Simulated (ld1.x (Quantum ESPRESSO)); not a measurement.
Scattering properties, TM potential for gold (Au)

```json
{
 "Element": "Au (Z = 79)",
 "Generator": "ld1.x (Quantum ESPRESSO) 7.5",
 "Type": "norm-conserving Troullier–Martins (Kleinman–Bylander form)",
 "Functional": "PBEsol",
 "Relativity": "scalar-relativistic",
 "Frozen core": "[Kr] 4d10 4f14",
 "Valence charge": "19",
 "Reference configuration": "5s2 5p6 5d10 6s1 6p0",
 "Partial waves": "5s (bound): rc 1.15 bohr; 5p (bound): rc 1.55 bohr; 5d (bound): rc 2.05 bohr",
 "Local potential": "all-electron potential smoothed inside 2.05 bohr (lloc = -1)",
 "Core correction": "none"
}
```

Occupied shells without a wave of their own: 6s. They enter only through the test configuration that unscreens the potential.

The phase is arctan(r·u′/u) with u = r·R(r), unwrapped; energies in Ry, scanned from -10 to 5 Ry. A pole is an energy at which the radial function vanishes at the test radius. The pseudo phase is shifted by a multiple of π to meet the all-electron one at the reference energy, and phase errors are pseudo minus all-electron; the curves can meet again beyond the range given. Levels narrower than the energy grid can be missing from the lists of poles.

```
channel  radius (bohr)  reference energy (Ry)  poles, all-electron  poles, pseudo  unbroken range about the reference energy with phases within 0.05 rad  phase error 1 Ry above the reference energy (rad)
      s           2.25                  -7.97          -7.93, 3.29    -7.94, 1.16                                                           -8.0 to -1.6                                             +0.000
      p           2.25                  -4.40                -4.28          -4.28                                                              below 0.8                                             +0.001
      d           2.25                  -0.51                 0.20           0.21                                                              below 3.2                                             +0.001
```

The potential misses its own reference levels by up to 1.9 eV, so it is not fit for use.

Phases in the d channel:

| E (Ry) | all-electron | pseudo |
| --- | --- | --- |
| -10.00 | 1.430 | 1.430 |
| -9.76 | 1.428 | 1.428 |
| -9.52 | 1.426 | 1.426 |
| -9.28 | 1.424 | 1.424 |
| -9.04 | 1.422 | 1.422 |
| -8.80 | 1.420 | 1.420 |
| -8.56 | 1.418 | 1.418 |
| -8.32 | 1.416 | 1.416 |
| -8.08 | 1.413 | 1.413 |
| -7.84 | 1.411 | 1.411 |
| -7.60 | 1.408 | 1.408 |
| -7.36 | 1.405 | 1.405 |
| -7.12 | 1.403 | 1.403 |
| -6.88 | 1.399 | 1.400 |
| -6.64 | 1.396 | 1.396 |
| -6.40 | 1.393 | 1.393 |
| -6.16 | 1.389 | 1.389 |
| -5.92 | 1.385 | 1.385 |
| -5.68 | 1.381 | 1.381 |
| -5.44 | 1.377 | 1.377 |
| -5.20 | 1.372 | 1.372 |
| -4.96 | 1.366 | 1.367 |
| -4.72 | 1.361 | 1.361 |
| -4.48 | 1.354 | 1.355 |
| -4.24 | 1.347 | 1.347 |
| -4.00 | 1.339 | 1.340 |
| -3.76 | 1.331 | 1.331 |
| -3.52 | 1.321 | 1.321 |
| -3.28 | 1.310 | 1.310 |
| -3.04 | 1.296 | 1.297 |
| -2.80 | 1.280 | 1.281 |
| -2.56 | 1.261 | 1.262 |
| -2.32 | 1.237 | 1.238 |
| -2.08 | 1.205 | 1.206 |
| -1.84 | 1.162 | 1.163 |
| -1.60 | 1.097 | 1.098 |
| -1.36 | 0.989 | 0.990 |
| -1.12 | 0.777 | 0.777 |
| -0.88 | 0.257 | 0.254 |
| -0.64 | -0.669 | -0.674 |
| -0.40 | -1.200 | -1.202 |
| -0.16 | -1.418 | -1.419 |
| 0.08 | -1.531 | -1.530 |
| 0.32 | -1.601 | -1.600 |
| 0.56 | -1.652 | -1.651 |
| 0.80 | -1.692 | -1.690 |
| 1.04 | -1.728 | -1.725 |
| 1.28 | -1.760 | -1.756 |
| 1.52 | -1.792 | -1.787 |
| 1.76 | -1.826 | -1.819 |
| 2.00 | -1.862 | -1.854 |
| 2.24 | -1.904 | -1.893 |
| 2.48 | -1.953 | -1.938 |
| 2.72 | -2.014 | -1.992 |
| 2.96 | -2.092 | -2.061 |
| 3.20 | -2.197 | -2.152 |
| 3.44 | -2.345 | -2.276 |
| 3.68 | -2.560 | -2.451 |
| 3.92 | -2.864 | -2.701 |
| 4.16 | -3.242 | -3.035 |
| 4.40 | -3.608 | -3.406 |
| 4.64 | -3.890 | -3.729 |
| 4.88 | -4.085 | -3.967 |

Cost: the run behind this needed 3.8 s of wall time on one thread (processor not recorded).
